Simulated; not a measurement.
Calculated with an electronic-structure code (gas phase, PBE0-D4/def2-TZVP geometries, no zero-point term in ΔE). CCSD(T)/CBS is the MP2 limit (def2-TZVPP, def2-QZVPP) plus CCSD(T) − MP2 in def2-TZVPP, frozen cores. This one scheme is used for every species. Functionals use def2-TZVPP. B3LYP here is the variant with VWN-RPA as its local correlation; programs differ in this. One conformer a species, not always the lowest.

Reaction (formal exchange of groups at the Si–Al bond): `[CH3][Al]([Cl])[SiH](O)F` + `N[SiH3]` → `N[SiH2][SiH](O)F` + `[CH3][AlH][Cl]`

```csv
level,ΔE (kJ/mol),difference from CCSD(T)/CBS
PBE-D4,-0.8,-1.8
r2SCAN-D4,-2.5,-3.5
PBE0-D4,-0.3,-1.3
ωB97X-V,-1.5,-2.5
ωB97M-V,-2.8,-3.8
r2SCAN,-2.3,-3.3
PBE0,1.0,0.0
B3LYP,3.6,2.6
HF/def2-TZVPP,6.8,5.8
MP2/def2-TZVPP,0.8,-0.2
SCS-MP2/def2-TZVPP,2.8,1.8
CCSD/def2-TZVPP,2.1,1.1
HF/def2-QZVPP,7.3,6.3
HF/CBS(def2),7.4,6.4
MP2/CBS(def2),0.5,-0.5
CCSD/CBS(def2),1.9,0.9
CCSD(T)/CBS,1.0,0
```

Largest T1 diagnostic among the species: 0.012.

In def2-TZVPP, CCSD(T) changes the Hartree–Fock value by −5.6 kJ/mol (the triples alone add −0.9 kJ/mol) and MP2 changes it by −6.0 kJ/mol. The D4 term adds −3.1 kJ/mol with B3LYP and −1.3 kJ/mol with PBE0; it sums over pairs of atoms, weighted by their polarisabilities, and B3LYP, whose exchange is more repulsive, gets the larger term.

CCSD(T)/CBS has its own doubt, a few kJ/mol and more with outer-core shells, so smaller differences from it don't rank the levels.

Wall-clock times of runs on species here (7 to 11 atoms): PBE-D4/def2-TZVPP single point (4 runs), 0.65 to 2.1 s each on 2 to 4 threads; CCSD(T)/def2-QZVPP single point, 49 s on 4 threads. They ran on Arm Neoverse V2 or Intel Xeon 6975P-C (where recorded). Some hosts were shared, so the times are rough. The program was a development build.
